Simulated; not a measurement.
## One step, two centres

Ring closure by c–h transfer, with the central atom changed down its group and all else kept; in the first member these bonds form or tighten: B–C, H–O; these break or loosen: B–O, C–H.

Gas-phase electronic energies, without zero-point energy, by CCSD(T) at an estimated basis limit (MP2 extrapolated from triple and quadruple zeta, plus CCSD(T) − MP2 in triple zeta); the program, def2-TZVPP and QZVPP, frozen cores, on PBE0-D4/def2-TZVP structures. Extrapolation: Hartree–Fock as exp(−7.88 √X), correlation as X^−2.97. All energies, in eV, count from the reactant; the end structure is reached by relaxing down from the saddle. Brackets give SMILES, or, where every atom is bracketed, only which atoms are joined. Steps whose reference was doubtful or whose search ended elsewhere are left out.

| reactants | products | saddle | end structure | saddle by PBE0-D4/TZ |
| --- | --- | --- | --- | --- |
| C₂H₇BO₂ ([CH3][O][BH][O][CH3]) | CH₃BO ([BH]1[CH2][O]1) + CH₄O ([CH3][OH]), still joined by a dative B–O bond | 3.654 | 2.690 | 3.435 |
| C₂H₇AlO₂ ([CH3][O][AlH][O][CH3]) | CH₃AlO ([CH2]1[O][AlH]1) + CH₄O ([CH3][OH]), still joined by a dative Al–O bond | ? | 2.515 | 2.841 |

Problem. What is the height of the saddle for C₂H₇AlO₂ ([CH3][O][AlH][O][CH3])? (To be estimated.)

Solution. By the calculation: 2.990 eV relative to the reactant, the lower of the two.

Problem. How do the PBE0-D4 saddles lie against the coupled-cluster estimate?

Solution. Both lower, by 0.149 to 0.219 eV.

The T1 diagnostic stays at or below 0.014.

For scale, one of the runs: CCSD(T)/def2-TZVPP, 264 basis functions, launched by `dft run in.yaml --threads 8 --pin off --events-out ev --progress --plain --max-ram 19148MiB`. The run took 78 s on 8 CPU threads of an Arm Neoverse V2 (shared host), with 6.6 GiB of host memory at its peak.
